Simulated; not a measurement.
Values are calculated unless marked as measured or tabulated.
At LXXIX, configuration [He] 2s2 2p3. Code: a radial shooting solver on a logarithmic mesh with Libxc functionals. Model: scalar-relativistic Kohn-Sham, PBEsol, spin-polarised, spherical densities, finite nucleus; open shells are filled with parallel spins first (spin-orbit coupling, left out, can overturn this in heavy ions); Fermi nuclear charge, rms radius 5.5391 fm.

Normalised radial functions P(r) = r R(r), r in bohr:

| r | 2s up | 2p up |
|---|---|---|
| 0.001663 | 1.3486 | 0.0703 |
| 0.0022 | 1.5895 | 0.1107 |
| 0.002911 | 1.8369 | 0.1737 |
| 0.003852 | 2.0653 | 0.2711 |
| 0.005097 | 2.2328 | 0.4198 |
| 0.006744 | 2.2767 | 0.6421 |
| 0.008923 | 2.1137 | 0.9648 |
| 0.01181 | 1.6497 | 1.4132 |
| 0.01562 | 0.8081 | 1.9982 |
| 0.02083 | -0.4560 | 2.7133 |
| 0.02757 | -1.9282 | 3.4190 |
| 0.03648 | -3.3018 | 3.9472 |
| 0.04826 | -4.1056 | 4.0555 |
| 0.06386 | -3.9683 | 3.5697 |
| 0.08449 | -2.9425 | 2.5604 |
| 0.1118 | -1.5912 | 1.4007 |
| 0.1479 | -0.5786 | 0.5356 |
| 0.1957 | -0.1260 | 0.1274 |

2s up: eigenvalue -25524 eV, 1 radial node at r = 0.0189 bohr, <r> = 0.0626 bohr, 90 % of the charge inside 0.0971 bohr. 2p up: eigenvalue -23053 eV, 0 radial nodes, <r> = 0.0568 bohr, 90 % of the charge inside 0.0922 bohr.

Timing: the calculation behind this took 0.07 s on one thread (processor not recorded).
